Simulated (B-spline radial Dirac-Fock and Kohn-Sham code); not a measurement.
# The L2-M45M45 Auger spectrum of Cm³⁺

System: Cm³⁺, configuration [Rn] 5f6 6d1 (not the ground configuration).

Method: Dirac-Fock (average of configuration) total-energy differences with a finite nucleus, the Breit interaction including its frequency dependence, and self-energy and vacuum-polarisation corrections. Computed with a radial finite-basis atomic code. The two-hole levels come from diagonalising the Coulomb interaction among the jj configurations; intensities are independent-particle Coulomb rates. Kinetic energies are from the vacuum level. Correlation energy is missing from these numbers. Open outer shells are spectators and are not coupled to the holes.

```
kinetic energy (eV)  J  leading jj holes (weight)  leading LS term (weight)
            15019.3  0                M4M4 (1.00)                ³P0 (0.55)
            15051.4  2                M4M4 (1.00)                ³F2 (0.64)
            15254.9  4                M4M5 (1.00)                ¹G4 (0.83)
            15256.0  1                M4M5 (1.00)                ³P1 (1.00)
            15262.1  2                M4M5 (1.00)                ³P2 (0.51)
            15275.2  3                M4M5 (1.00)                ³F3 (1.00)
            15449.0  0                M5M5 (1.00)                ¹S0 (0.55)
            15476.4  2                M5M5 (1.00)                ¹D2 (0.49)
            15487.8  4                M5M5 (1.00)                ³F4 (0.83)
```

The intensity is shared as follows: 15254.9 eV 67.5 %, 15051.4 eV 17.7 %, 15275.2 eV 8.3 %, 15019.3 eV 1.8 %, 15476.4 eV 1.6 %, 15262.1 eV 1.3 %, 15256.0 eV 1.0 %, 15487.8 eV 0.7 %, 15449.0 eV 0.2 %.

The strongest line, by its leading LS label ¹G4, lies at 15254.9 eV. The mean weight of the leading component is 1.00 in jj and 0.71 in LS coupling, so jj labels describe these levels better.
